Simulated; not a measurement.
Reactions of CH7AlSi2, SMILES `[SiH3][Al]1[CH2][SiH2]1`.

Gas-phase electronic energies from the program, PBE0-D4/def2-TZVP geometries. CBS: MP2 limit from def2 TZ/QZ plus the TZ coupled-cluster correction, frozen cores. This one scheme is used for every species. DFT in def2-TZVPP. def2 core potentials past Kr. For Mg, Sb outer-core shells are correlated without core-valence functions, which leaves a few kJ/mol of doubt a bond. One conformer a species, not always the lowest.

| reaction | HF/CBS(def2) (kcal/mol) | r2SCAN-D4 (kcal/mol) | CCSD/CBS(def2) (kcal/mol) | CCSD(T)/CBS(def2) (kcal/mol) |
| --- | --- | --- | --- | --- |
| `[SiH3][Al]1[CH2][SiH2]1` + `[NH2][SbH][SH]` → `[NH2][SbH][SiH3]` + `[SH][Al]1[CH2][SiH2]1` | -16.8 | -16.9 | -17.0 | -17.0 |
| `[SiH3][Al]1[CH2][SiH2]1` + `OB(Cl)CF` → `[CH2]1[AlH][SiH2]1` + `FCB(Cl)O[SiH3]` | -26.1 | -17.6 | -20.6 | -19.8 |
| `[SiH3][Al]1[CH2][SiH2]1` + `[NH2][Al]([NH2])[F]` → `[NH2][Al]([F])[NH][SiH3]` + `[CH2]1[AlH][SiH2]1` | -13.2 | -8.0 | -10.0 | -9.5 |
| `[SiH3][Al]1[CH2][SiH2]1` + `O[SiH](S)Cl` → `[SiH3]O[SiH](S)Cl` + `[CH2]1[AlH][SiH2]1` | -27.1 | -18.2 | -21.3 | -20.4 |
| `[SiH3][Al]1[CH2][SiH2]1` + CH₄ → `[CH3][Al]1[CH2][SiH2]1` + SiH₄ | 2.7 | 5.1 | 3.9 | 4.1 |
| `[SiH3][Al]1[CH2][SiH2]1` + `C=C[Si](O)(O)O` → `C=C[Si](O)(O)O[SiH3]` + `[CH2]1[AlH][SiH2]1` | -27.4 | -18.6 | -21.5 | -20.5 |
| `[SiH3][Al]1[CH2][SiH2]1` + H₂S → `[SiH3]S` + `[CH2]1[AlH][SiH2]1` | -11.5 | -8.2 | -9.2 | -8.8 |
| `[SiH3][Al]1[CH2][SiH2]1` + `FB(F)Cl` → `[Cl][Al]1[CH2][SiH2]1` + `FB(F)[SiH3]` | -13.6 | -10.3 | -12.4 | -12.0 |
| `[SiH3][Al]1[CH2][SiH2]1` + `[CH3][Mg][OH]` → `[CH3][Mg][O][SiH3]` + `[CH2]1[AlH][SiH2]1` | -32.5 | -23.7 | -26.6 | -25.8 |
| `[SiH3][Al]1[CH2][SiH2]1` + `COCS` → `COCS[SiH3]` + `[CH2]1[AlH][SiH2]1` | -10.2 | -8.7 | -9.6 | -9.6 |

Largest T1 diagnostic: 0.014, for `FB(F)[SiH3]`.

Wall times of runs on species here (3 to 15 atoms): PBE0-D4/def2-TZVPP single point (25 runs), 0.25 to 6 s each on 2 to 4 threads, plus one NVIDIA H100 GPU for one of the runs; PBE0-D4/def2-TZVP vibrational analysis (19 runs), 1.7 s to 4.4 min each on 2 to 4 threads. They ran on various AMD EPYC, Arm Neoverse and Intel Xeon processors (where recorded). Some hosts and some GPUs were shared, and the program was a development build.
